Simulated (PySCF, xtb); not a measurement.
Te(OH)(NMe2) (C2H7NOTe), SMILES CN(C)[Te]O.

Geometry: PBE0-D3(BJ)/def2-SVP. The structure was generated by enumeration, and PubChem lists no compound with its InChIKey, so it may never have been made. The def2 effective core potentials stand for the cores of Te; spin–orbit coupling is left out. One conformer was computed; it need not be the lowest.

Level of theory: C-PCM-B3LYP/def2-SVP run with PySCF.

The values are the electrostatic part of the solvation free energy, E(continuum) − E(gas) at the gas-phase geometry, in a cavity of scaled van der Waals radii (PySCF's table); cavitation and dispersion terms are not included. In vacuum the orbital gap is 4.64 eV. The dipole moment in vacuum is 1.84 D.

Estimate the values in water (ε = 78.36), diethylether (ε = 4.24), chloroform (ε = 4.71). (Estimate from the structure and the level; the computed values follow.)


```csv
solvent,ε,ΔG(elec) (kcal/mol),dipole (D),gap (eV)
water,78.36,-5.2,2.40,4.71
diethylether,4.24,-3.9,2.24,4.70
chloroform,4.71,-4.1,2.26,4.70
```

For comparison, GFN2-xTB/ALPB(water) (xtb, at the GFN2-xTB geometry, all terms of that model) gives -6.5 kcal/mol.
